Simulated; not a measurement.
**Which is lower?**

The two ends of one reaction step of CH₈BNO₂, singlet (PBE0-D4/def2-TZVP).

A:

```csv
atom,x (Å),y (Å),z (Å)
B1,0.2518,0.9085,-0.4546
N2,-0.3128,-0.1308,0.7446
C3,0.1759,-1.5065,0.6548
O4,-0.3374,0.4156,-1.6682
O5,-0.2688,2.1710,-0.0263
H6,-0.0735,0.2971,1.6337
H7,1.4702,0.7903,-0.3756
H8,-1.3259,-0.0957,0.6642
H9,1.2630,-1.4938,0.7251
H10,-0.2353,-2.1413,1.4413
H11,-0.1041,-1.9009,-0.3208
H12,0.3295,0.1601,-2.3030
H13,-0.8326,2.5263,-0.7152
```

B:

```xyz
13
angstrom
B -0.6588 0.7460 -0.6960
N -0.5909 -0.1489 0.3949
C 0.0003 -1.4593 0.4166
O -0.0918 0.5075 -1.9280
O -1.3216 1.9334 -0.5101
H 1.7492 0.8043 1.4180
H 2.4307 0.8438 1.7237
H -1.0940 0.1093 1.2267
H 0.7821 -1.5408 -0.3440
H 0.4893 -1.6555 1.3745
H -0.7231 -2.2640 0.2359
H 0.3334 -0.3468 -2.0081
H -1.3048 2.4709 -1.3041
```

Basis: def2-TZVPP; cores frozen in the correlated methods. B3LYP uses VWN-RPA correlation.

Question: Which structure is lower at CCSD(T), and by how much? (To be estimated.)

Answer: The calculation gives: B, by 8.99 kcal/mol (electronic energy, against the other). By their contacts, A is CH₈BNO₂ ([CH3][NH2][BH]([OH])[OH]) and B is a complex of CH₆BNO₂ ([CH3][NH][B]([OH])[OH]) + H₂.

All methods give the same order:

```tsv
method	E(B) − E(A) (kcal/mol)
SPW92	-5.01
PBE-D4	-9.91
BLYP-D4	-13.21
r2SCAN-D4	-10.47
B97M-V	-11.43
PBE0-D4	-9.13
B3LYP-D4	-12.22
r2SCAN0-D4	-9.74
BHLYP-D4	-11.39
CAM-B3LYP-D4	-10.88
wB97X-V	-9.31
wB97M-V	-10.02
B2PLYP	-11.33
PBE-QIDH	-8.50
RPA on PBE	-8.87
HF	-14.90
MP2	-9.31
CCSD	-9.34
CCSD(T)	-8.99
```

T1 diagnostic: at most 0.011.

Labels in which every atom is bracketed show which atoms are joined, not bond orders.

For scale, one of the runs: CCSD(T)/def2-TZVPP, 267 basis functions, launched by `dft run in.yaml --threads 8 --pin off --events-out ev --progress --plain --max-ram 19148MiB`. Hardware: 8 CPU threads of a Oxide Virtual Turin-like, shared host. Wall time 69 s; peak host memory 7.4 GiB.
